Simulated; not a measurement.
Someone proposes this structure and relaxes it. Al(Et)3, ligands placed rigidly round Al1: T-shaped.

```xyz
22

Al    -1.1580    -0.0877     0.1029
C     -1.1580    -0.0877     2.1160
C      0.0647     0.5525     2.7922
H     -1.2410    -1.1308     2.4608
H     -2.0664     0.3988     2.5017
H      0.1109     1.6175     2.5707
H      0.9863     0.0958     2.4338
H      0.0268     0.4348     3.8761
C     -1.1580    -0.0877    -1.9104
C     -0.4254     1.0758    -2.5984
H     -2.2120    -0.0778    -2.2344
H     -0.7538    -1.0279    -2.3145
H      0.6400     1.0456    -2.3785
H     -0.8101     2.0345    -2.2522
H     -0.5461     1.0331    -3.6816
C      0.8523    -0.0877     0.1029
C      1.4745    -1.3849    -0.4461
H      1.2512     0.0760     1.1156
H      1.2369     0.7498    -0.4987
H      1.1576    -1.5574    -1.4737
H      1.1626    -2.2435     0.1468
H      2.5647    -1.3407    -0.4309
```
Charge 0, spin multiplicity 1.

Describe the outcome of relaxing it with PBE/def2-SVP, restricted.

After 37 energy evaluations the energy has fallen by 50.4 kcal/mol and the intended bonds are there, in a shape that is trigonal planar. The end point (C1): probably a shallow saddle point (20i cm⁻¹; another run reaches a lower structure with the same bonds).

Final geometry:
```xyz
22

Al    -0.3371     0.0832     0.1729
C     -1.2686     0.4460     1.8920
C     -0.4662     0.3191     3.1970
H     -2.1701    -0.2110     1.9232
H     -1.7020     1.4716     1.8046
H      0.4112     0.9998     3.2121
H     -0.0675    -0.7077     3.3405
H     -1.0708     0.5558     4.0995
C     -1.4363     0.0194    -1.4853
C     -0.8369     0.5942    -2.7816
H     -2.4175     0.4996    -1.2679
H     -1.6916    -1.0575    -1.6414
H      0.1213     0.1025    -3.0515
H     -0.6205     1.6803    -2.6945
H     -1.5144     0.4754    -3.6551
C      1.6349    -0.1841     0.1454
C      2.2299    -1.1631    -0.8826
H      1.9602    -0.4591     1.1745
H      2.0742     0.8317    -0.0118
H      1.9592    -0.8899    -1.9241
H      1.8680    -2.2014    -0.7251
H      3.3401    -1.2045    -0.8408
```

Another start of this set ends 0.26 kcal/mol lower at this level (trigonal planar; that end against this one: another conformation, C–Al–C–C torsions 5/8/12/168/172/175° against 8/34/37/143/147/172°; C1). Bonds are judged by distance (1.2 times the sum of covalent radii, 1.32 for bridging hydrogen, 1.5 where pieces are held stiffly; atoms across a flat four-ring of two O, N, S or halogen bridges, and doubly bridged s-block atoms, are not joined).
